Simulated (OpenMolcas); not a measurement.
## Co2+ in a ligand field

Co2+ with 2 ligands (cyanide (C-bound)) in linear coordination (D∞h) at 1.77 Å. Ligand basis ANO-RCC-VDZP.
```
Co    0.0000    0.0000    0.0000
C     0.0000    0.0000    1.7700
N     0.0000    0.0000    2.9300
C     0.0000    0.0000   -1.7700
N     0.0000    0.0000   -2.9300
```

```yaml
Program: OpenMolcas
Method: CASSCF
Basis: ANO-RCC-VDZP [5s4p2d1f]
Scalar_Hamiltonian: DKH2, point nucleus
Active_space: 7 electrons in 5 orbitals (3d)
State_averaging: 2S+1 = 4 even, 10 roots; 2S+1 = 2 even, 40 roots
Spin-orbit_coupling: RASSI with atomic mean-field integrals over the reference wave functions
```

The lowest spin-free states (labels by Λ), above the lowest:

```
State  Degeneracy  E (cm-1)
   4Φ           2       0.0
   4Σ           1     887.1
   4Π           2      2143
   4Δ           2      4297
   2Δ           2     15481
   4Σ           1     17270
   2Φ           2     17478
   2Π           2     18076
   2Σ           1     19301
   4Π           2     20308
   2Γ           2     20588
   2Π           2     21493
   2Σ           1     21731
   2Φ           2     24725
   2Δ           2     25303
   2Γ           2     26033
   2Π           2     26469
   2Δ           2     26933
   2Σ           1     27078
   2Π           2     28189
```

The lowest levels with spin-orbit coupling:

```
E (cm-1)  Degeneracy  2S+1                g
     0.0           2     4  0.00 0.00 12.00
   512.3           2     4   0.00 0.00 8.02
    1031           2     4   0.00 0.00 4.03
    1328           2     4   1.90 5.88 5.88
    1480           2     4   0.00 0.00 5.26
    1566           2     4   0.00 0.00 0.47
    2585           2     4   0.00 0.00 7.92
    2950           2     4   0.00 0.00 4.19
    3077           2     4   1.08 4.17 4.17
    3454           2     4   2.33 2.33 2.96
    4589           2     4   0.00 0.00 9.99
    5049           2     4   0.00 0.00 6.05
    5417           2     4   0.00 0.00 2.07
    5712           2     4   0.04 0.04 1.94
   15827           2     2   0.00 0.00 5.99
   16722           2     2   0.00 0.00 2.06
   17821           2     2   0.00 0.00 7.98
   17974           2     4   0.00 0.00 5.95
   18014           2     4   1.99 4.14 4.14
   18523           2     2   0.00 0.00 3.96
```

Powder χT (cm3 K/mol): 4.51 at 2 K, 4.53 at 10 K, 4.62 at 50 K, 4.73 at 100 K, 4.9 at 200 K, 4.93 at 300 K. The effective moment at 300 K is 2.828 √(χT) = 6.28 μB.

The lowest level has 2S+1 = 4, for which the spin-only value is χT = S(S+1) / 2 = 1.875 cm3 K/mol (g = 2). The computed 4.932 at 300 K differs by +3.057, through orbital momentum, spin-orbit coupling and any other state in reach.

Metal share of the active 3d orbitals (Löwdin): 83, 95, 95, 100, 100 %; Mulliken charge of the metal 1.14.

Without dynamic correlation the repulsion within the d shell is too large (B by tens of per cent), so at a given field states of lower spin stand too high. CASSCF with metal d orbitals alone favours high spin, so a ground state of lower spin is not ruled out. The least metal-like active orbital is 83 % on the metal (Löwdin) and no ligand orbital is active, so the numbers are rough. Ligand-to-metal charge-transfer states are missing. With cyanide B can be far above the real value. With no ligand orbital active B as a rule stays too high, so bands that hang on it stand too high and its fall with covalency is understated. No π* orbital is active, which lowers the field, and the bond length is a model value, so 10Dq can be off either way by tens of per cent, and charge-transfer states below the high d-d states are missing. No measured value stands beside these numbers; the geometry was imposed, not optimised, and the real ion may take another.

The OpenMolcas run behind this (5 atoms in its input) took 13 s of wall time on one thread of Arm Neoverse V2. Command: `OMP_NUM_THREADS=1 MOLCAS_MEM=2457 MOLCAS_PROJECT=a pymolcas a.inp > a.log`. The host was shared with other jobs, which can slow a run.
